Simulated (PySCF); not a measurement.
A PySCF script (with the pyscf-properties extension) for the NMR shieldings of `InChI=1S/C5H9PS/c1-4-6(3,7)5-2/h4-5H,1-2H2,3H3`, on a GFN2-xTB geometry:

```python
import basis_set_exchange as bse
import numpy as np
from pyscf import gto, dft
from pyscf.prop import nmr

atoms = """
C     2.349589   -1.131247   -0.117500
C     1.483848   -0.285816    0.412523
P    -0.058535    0.120814   -0.469007
C    -0.053809    1.963046   -0.474399
S    -0.283511   -0.706500   -2.203614
C    -1.328547   -0.281391    0.774582
C    -2.318581   -1.102420    0.472844
H     3.271192   -1.407111    0.368953
H     2.147591   -1.577766   -1.080538
H     1.635129    0.186587    1.374793
H    -1.018133    2.305072   -0.849293
H     0.729432    2.296922   -1.154496
H     0.122354    2.364703    0.521317
H    -1.215457    0.170294    1.751768
H    -3.087268   -1.375200    1.177626
H    -2.382892   -1.531045   -0.516971
"""
names = dict.fromkeys(["C", "P", "S", "H"], "pcSseg-1")
basis = {el: gto.basis.parse(bse.get_basis(n, elements=[el], fmt="nwchem")) for el, n in names.items()}
mol = gto.M(atom=atoms, basis=basis, charge=0, verbose=0)
mf = dft.RKS(mol, xc="PBE0")
mf.grids.level = 2
mf.grids.alignment = dft.numint.BLKSIZE   # the property module wants whole blocks of grid points
mf.conv_tol = 1e-9
mf.kernel()

calc = nmr.RKS(mf)   # GIAO
C = mf.mo_coeff
Co = C[:, mf.mo_occ > 0]
resp = mf.gen_response(singlet=True, hermi=2)
def vind(x):   # induced exchange potential for any number of trial vectors
    d = np.einsum("pi,xij,qj->xpq", C, 2 * x.reshape(-1, C.shape[1], Co.shape[1]), Co, optimize=True)
    return np.einsum("xpq,pi,qj->xij", resp(d - d.transpose(0, 2, 1)), C, Co, optimize=True).ravel()
mo1, _ = nmr.rhf.solve_mo1(calc, with_cphf=vind)
sigma = calc.kernel(mo1)
for i, s in enumerate(sigma):   # ppm
    w = np.linalg.eigvalsh((s + s.T) / 2)
    print("%2d %-2s iso %8.1f  s11 %8.1f  s22 %8.1f  s33 %8.1f" % (i, mol.atom_pure_symbol(i), w.mean(), *w))
```

Task: What are the results?

Result: 
```
 0 C  iso     44.1  s11    -80.6  s22     34.9  s33    177.9
 1 C  iso     46.2  s11    -68.1  s22     54.3  s33    152.3
 2 P  iso    299.8  s11    213.0  s22    234.7  s33    451.7
 3 C  iso    160.7  s11    144.9  s22    149.6  s33    187.4
 4 S  iso    825.4  s11    702.2  s22    855.1  s33    918.9
 5 C  iso     46.3  s11    -68.6  s22     54.2  s33    153.2
 6 C  iso     44.4  s11    -80.1  s22     35.2  s33    177.9
 7 H  iso     25.2  s11     22.5  s22     24.6  s33     28.5
 8 H  iso     24.7  s11     20.8  s22     22.4  s33     31.0
 9 H  iso     25.2  s11     23.0  s22     24.3  s33     28.2
10 H  iso     30.1  s11     26.4  s22     28.2  s33     35.8
11 H  iso     30.1  s11     26.2  s22     28.3  s33     35.8
12 H  iso     30.1  s11     25.8  s22     27.5  s33     36.9
13 H  iso     25.2  s11     23.0  s22     24.3  s33     28.2
14 H  iso     25.2  s11     22.5  s22     24.6  s33     28.5
15 H  iso     24.7  s11     20.8  s22     22.5  s33     31.0
```

These numbers come from an equivalent density-fitted implementation of the same equations, which agrees with the script to about 0.01 ppm for H and up to a few tenths of a ppm for heavy atoms, so last digits may differ.

Task: Turn these shieldings into chemical shifts. Referencing at the same level of theory: TMS for 13C (σ = 186.93 ppm), 1H (σ = 31.72 ppm); 31P (σ = 318.38 ppm) vs H3PO4; CS2 for 33S (σ = 503.73 ppm).

Result: Averaging equivalent atoms: C 0/6: 142.7; C 1/5: 140.7; C 3: 26.3; P 2: 18.6; S 4: -322; H 8/15: 6.98; H 9/13: 6.55; H 7/14: 6.52; H 10/11/12: 1.62 ppm. Experimental scales use liquid or dissolved standards, which lie at an offset from isolated H3PO4.

Size and cost of the density-fitted run: 178 basis functions, 25 s wall time on 1 thread of an Arm Neoverse V1, shared host; peak memory 0.95 GiB.
